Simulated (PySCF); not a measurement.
Compound: 6-methylbenzo[b]thiophene, C₉H₈S.
Structure used (PBE0-D3(BJ)/def2-SVP), in Å, numbered top down from 1:
```
atom  x, y, z in Å
C1    -2.9632   -0.5578   -0.1813
C2    -1.5045   -0.2388   -0.0184
C3    -1.0983    1.0206    0.4745
C4     0.2363    1.3341    0.6671
C5     1.2273    0.3840    0.3658
C6     2.6572    0.4732    0.4755
C7     3.2827   -0.6677    0.0789
S8     2.1844   -1.9015   -0.4475
C9     0.8164   -0.8756   -0.1314
C10   -0.5323   -1.1874   -0.3243
H11   -3.1282   -1.3076   -0.9683
H12   -3.3856   -0.9639    0.7532
H13   -3.5449    0.3396   -0.4374
H14   -1.8632    1.7658    0.7077
H15    0.5236    2.3172    1.0476
H16    3.1853    1.3562    0.8373
H17    4.3538   -0.8660    0.0627
H18   -0.8236   -2.1661   -0.7132
```

Theory: PySCF, TDDFT PBE0/def2-SVPD, vertical, gas phase, core orbitals frozen in the response.

Computed states:

```json
{"state": "S1", "E (eV)": "4.68", "f": "0.051"}
{"state": "S2", "E (eV)": "4.81", "f": "0.037"}
{"state": "S3", "E (eV)": "5.37", "f": "0.0001"}
{"state": "S4", "E (eV)": "5.50", "f": "0.316"}
{"state": "S5", "E (eV)": "5.86", "f": "0.321"}
{"state": "S6", "E (eV)": "5.95", "f": "0.0013"}
{"state": "S7", "E (eV)": "6.10", "f": "0.0012"}
{"state": "S8", "E (eV)": "6.28", "f": "0.129"}
{"state": "S9", "E (eV)": "6.45", "f": "0.0007"}
{"state": "S10", "E (eV)": "6.54", "f": "0.0039"}
```

Broadening: Gaussians 0.5 eV wide at half height, area fixed by f = 4.319×10⁻⁹ ∫ε dν̃. The width is an assumption, not a result. The curve ends short of the highest state used, and states not computed would add to its high-energy end.

Q: What does the envelope look like, and where are its maxima?

A: 
(λ (nm), ε (L mol⁻¹ cm⁻¹)): (208.6, 20072), (211.1, 22023), (213.6, 23235), (216.1, 23766), (218.5, 23773), (221.0, 23309), (223.5, 22286), (226.0, 20593), (228.5, 18227), (231.0, 15362), (233.4, 12436), (235.9, 9546), (238.4, 7102), (240.9, 5271), (243.4, 4089), (245.8, 3504), (248.3, 3344), (250.8, 3493), (253.3, 3799), (255.8, 4134), (258.3, 4397), (260.7, 4522), (263.2, 4490), (265.7, 4295), (268.2, 3960), (270.7, 3525), (273.1, 3053), (275.6, 2547), (278.1, 2061), (280.6, 1620), (283.1, 1239), (285.6, 922), (288.0, 679), (290.5, 482), (293.0, 335), (295.5, 228), (298.0, 152), (300.5, 99), (302.9, 65), (305.4, 41), (307.9, 26), (310.4, 16), (312.9, 9), (315.3, 6)

Maxima: 262 nm (4.74 eV), ε about 4500, made up of S1 (58%) and S2 (41%); 217 nm (5.71 eV), ε about 24000, made up of S4 (44%) and S5 (55%) (ε in L mol⁻¹ cm⁻¹; maxima over ε = 5, shares over 10%).

Q: What would ε be at 5.71 eV, the highest of these maxima, with half the width (0.25 eV)?

A: About 16700 L mol⁻¹ cm⁻¹ against 23800, a factor of about 0.7; a lone state at its own centre would give exactly 2.

Q: Coming from long wavelengths, where does ε first pass 100 L mol⁻¹ cm⁻¹?

A: At about 300 nm (4.13 eV), 0.55 eV below S1.

Q: On this curve, what absorbance would a 10⁻³ mol/L sample give at 254 nm over a 1 cm path?

A: 254 nm is 4.881 eV, where ε is about 3900 L mol⁻¹ cm⁻¹, so A = ε c l ≈ 3.9 (Beer–Lambert, with the gas-phase spectrum and the assumed width).

The vertical ionisation energy (ΔSCF) is 7.91 eV, 1.37 eV above S10.

Run time: the TDDFT PBE0/def2-SVPD run behind this (18 atoms in its input) needed 4.1 min on one thread (processor not recorded).
